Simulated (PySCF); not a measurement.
Ionisation energy of Cf⁹³⁺ by level of theory

Cf⁹³⁺ [He] 2s2 2p1 (2P) → Cf⁹⁴⁺ [He] 2s2 (1S), as a difference of total energies. Calculation: PySCF 2.14, in an even-tempered Gaussian basis (18 s from 86 bohr⁻², ratio 2.2; 13 p from 110 bohr⁻², ratio 2.2; 5 d from 410 bohr⁻², ratio 2.4; 5 f from 610 bohr⁻², ratio 2.4; 4 g from 910 bohr⁻², ratio 2.4); the spin-free X2C one-electron Hamiltonian (Gaussian nucleus). Correlated levels: nothing frozen; virtual orbitals above 40 to 60 times the deepest correlated orbital energy dropped. The calculations carry no spin-orbit coupling.

```csv
method,ionisation energy (eV)
UHF,33087.5
LDA,33071.2
PBE,33090.6
PBE0,33090.0
r2SCAN,33096.1
BP86,33094.7
TPSSh,33097.2
MP2 (all electrons),33087.9
SCS-MP2 (all electrons),33087.7
```

A first-order spin-orbit estimate (lowest level to lowest level, LS coupling) adds 3208.0 eV.

For this ion Breit and QED terms and the two-electron picture change, all absent here, outweigh the differences among the correlated methods.

First order in ζ underestimates the shift of j = l − 1/2 levels at high Z.

For comparison: 37100 ± 400 eV (theoretical estimate listed by NIST; NIST Atomic Spectra Database, ionization energies).
